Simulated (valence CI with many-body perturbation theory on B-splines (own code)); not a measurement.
Results of a calculation; reference values are marked as such.
**Es⁷⁸⁺ in three bases**

Level of theory: configuration interaction combined with many-body perturbation theory (CI+MBPT): three valence electrons over a frozen Dirac-Fock core [Ar], radial functions for each j: 7 s, 7 p, 8 d, 6 f, 4 g, 1 h, with the one-electron correlation potential Σ1, the two-electron term Σ2, the three-electron term Σ3, Breit, model QED; selected CI, second order for the rest, scaled by the run's own slope (own B-spline code, finite nucleus).

No measured spectrum was set against this ion. As an estimate, large intervals hold to a few tenths of a per cent, small ones and those within an open d or f shell to about a per cent. Only levels of the ground parity were solved; by the run's estimate the other parity begins above the list, which can be wrong where configurations are misplaced.

The reference run has the lowest level (3d3/2^3) J=3/2 and an ionisation energy of 10595.9 eV. Its largest variational space holds 3968 state functions.

Levels are named by their leading jj configuration (3d3/2^4 stands for four electrons in 3d with j = 3/2), which in mixed levels can hold well under half, so a name can repeat and another be missing. Letters in brackets count levels of one name in rising energy.

Changed runs:
A. basis 6 s, 6 p, 5 d, 5 f, 1 g
B. basis 5 s, 5 p, 4 d, 4 f

Excitation energies of the reference run in cm⁻¹, and shifts in cm⁻¹:

```
                    Level  Reference       A      B
(3d3/2^2 3d5/2) J=5/2 [a]    2232120    -248   -464
    (3d3/2^2 3d5/2) J=3/2    2301440    -165   -182
    (3d3/2^2 3d5/2) J=9/2    2326460     +96   +294
    (3d3/2^2 3d5/2) J=7/2    2344890     +46   +169
    (3d3/2^2 3d5/2) J=1/2    2363940     -15   +142
(3d3/2^2 3d5/2) J=5/2 [b]    2661530    +270   +693
   Ionisation energy (eV)    10595.9  -0.068  -0.11
```

Time and hardware: 3 timed runs behind this took 11 to 13 s of wall time each, on one thread of Arm Neoverse V2. The hosts were shared with other jobs.
